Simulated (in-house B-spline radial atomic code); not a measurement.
Am²⁺. Computed with a B-spline radial atomic code. Model: all-electron spherical atom, spin shells full or empty, radial basis limit, no spin-orbit coupling, Breit or QED, empty-state partial waves extrapolated as (l+1/2)^-4, RPA, G0W0 and static COHSEX of the highest shell as one setting changes (uncorrelated shells keep exact exchange).

Empty levels are discrete states of a finite basis, so the steps are uneven.

Without the two-electron picture change, core correlation of heavy ions comes too large.

Given: element Am; charge 2; filled core Rn; hamiltonian one-electron scalar X2C; mean-field start r2SCAN; highest l of empty states 9; nuclear rms radius 5.9048 fm; lowest nl shells left uncorrelated 14; highest mean-field shell 5f up; box radius 17.55 bohr.

Shell: 5f 7 0 (electrons up and down).

```
highest empty level kept (hartree)  RPA correlation energy (hartree)  G0W0 level (eV)  G0W0 minus most complete (meV)  COHSEX level (eV)  linearised minus solved G0W0 (meV)
                                 3                          -0.48995          -22.115                           926.3            -24.163                               -72.4
                                 6                           -0.6079          -22.509                             533            -25.313                               -86.7
                              10.5                          -0.67392          -22.719                           322.6            -26.155                               -95.2
                                18                                 ?                ?                               ?                  ?                                   ?
                                30                          -0.73721          -22.968                            73.8            -27.184                              -107.2
                                54                                 ?                ?                               ?                  ?                                   ?
                                90                           -0.7503          -23.034                               8            -27.507                              -110.7
                               180                          -0.75162           -23.04                             1.5             -27.54                                -111
                               360                          -0.75183          -23.041                             0.5            -27.547                              -111.1
                               750                           -0.7519          -23.041                             0.2             -27.55                              -111.1
                              1800                          -0.75193          -23.042                               0            -27.551                              -111.1
                              6000                          -0.75193          -23.042                               0            -27.551                              -111.1
```

Problem. What follows for highest empty level kept = 54?

Solution. RPA correlation energy -0.74763 hartree; G0W0 level -23.019 eV; G0W0 minus most complete 22.7 meV; COHSEX level -27.427 eV; linearised minus solved G0W0 -109.9 meV.

Problem. What follows for highest empty level kept = 18?

Solution. RPA correlation energy -0.71093 hartree; G0W0 level -22.862 eV; G0W0 minus most complete 179.8 meV; COHSEX level -26.751 eV; linearised minus solved G0W0 -101.8 meV.

Time and hardware: 12 timed runs behind this took 1.6 to 3.1 s of wall time each (median 1.7 s), on one thread of Intel Xeon Platinum 8375C (Ice Lake). The hosts were shared with other jobs.
